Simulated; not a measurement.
A geometry relaxed with PBE0-D3(BJ)/def2-TZVP, charge 0, multiplicity 1:

```xyz
8

C      2.6200    -0.9270     0.2179
C      1.3967    -0.4226     0.1519
C      0.1918    -0.0945     0.1376
Si    -1.5663     0.3421     0.0640
H      3.4473    -0.2529    -0.0217
H     -1.7761     1.7694     0.4101
H     -2.3845    -0.5101     0.9612
H     -1.9289     0.0955    -1.3553
```

**Question.** Write the SMILES and the bond lengths and angles.

**Answer.** `[CH]C#C[SiH3]`
This is the closed-shell singlet carbene (propynylidenes usually have a triplet ground state). The bend at C1 and the short C2–C3 bond put the carbene centre on C1; the resonance form `C#C[C][SiH3]` has the same connectivity but fits this geometry less well.
Bonded distances (Å): C1–C2 1.325, C1–H5 1.094, C2–C3 1.249, C3–Si4 1.813, Si4–H6 1.484, Si4–H7 1.483, Si4–H8 1.485. Angles (°): C2–C1–H5 116.9, C1–C2–C3 172.5, C2–C3–Si4 177.9, C3–Si4–H6 111.1, C3–Si4–H7 111.8, C3–Si4–H8 103.6, H6–Si4–H7 109.5, H6–Si4–H8 110.4, H7–Si4–H8 110.4.
